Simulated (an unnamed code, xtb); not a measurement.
Ligand exchange: BH(CH3)2 + KCl → BH(CH3)Cl + CH3K

Species: BH(CH3)2, singlet; KCl, singlet; BH(CH3)Cl, singlet; CH3K `[CH3][K]`, singlet. The partners trade CH3 for Cl: B–CH3 and K–Cl bonds give way to B–Cl and K–CH3.

Shapes, held fixed at every level: PBE0-D4/def2-TZVP. Programs: unnamed code, xtb 6.7.1, xtb 6.7.1 later snapshot. The zero-point and thermal change to 298 K, harmonic and unscaled (PBE0-D4/def2-TZVP), is -8.0 kJ/mol.

(1) Estimate ΔH(298 K) of this reaction.

Answers

(1) The highest level, CCSD(T)/def2-TZVPP, gives ΔH(298 K) = +200.0 kJ/mol; the levels span +186.5 to +262.7. GFN1-xTB strays far from the other rows. The column of differences is taken from that level and isn't an error. No measured value is set beside it here. Correlated rows may include outer-core shells of K, which these sets cover unevenly. Core time is wall time times threads, on shared x86 and Arm servers, and rough.

```tsv
level	kind	ΔH(298 K) (kJ/mol)	less CCSD(T)/def2-TZVPP	core time (sum over the molecules)
GFN1-xTB	semi-empirical	+262.7	+62.7	–
SPW92/def2-TZVPP	LDA	+186.5	-13.5	6.9 s
B3LYP-D4/def2-TZVPP	global hybrid	+201.5	+1.5	19 s
BHLYP-D4/def2-TZVPP	global hybrid	+221.7	+21.7	15 s
PBE0-D4/def2-TZVPP	global hybrid	+205.8	+5.8	14 s
r2SCAN0-D4/def2-TZVPP	global hybrid	+220.0	+20.0	22 s
CCSD(T)/def2-SVP	coupled cluster or CI	+189.5	-10.5	9 s
CCSD/def2-SVP	coupled cluster or CI	+196.5	-3.5	–
CCSD(T)/def2-TZVPP	coupled cluster or CI	+200.0	0.0	1.8 min
```

Time and hardware: 50 timed runs behind this, on 1 to 2 threads of various AMD EPYC, Arm Neoverse and Intel Xeon processors (where recorded). For example: PBE0-D4/def2-TZVP vibrational analysis in the unnamed code (4 runs, 2 to 10 atoms), 13 to 88 s each on 2 threads. Each time covers all that its run computed. Some hosts were shared, so the times are rough. The unnamed code was a development build.
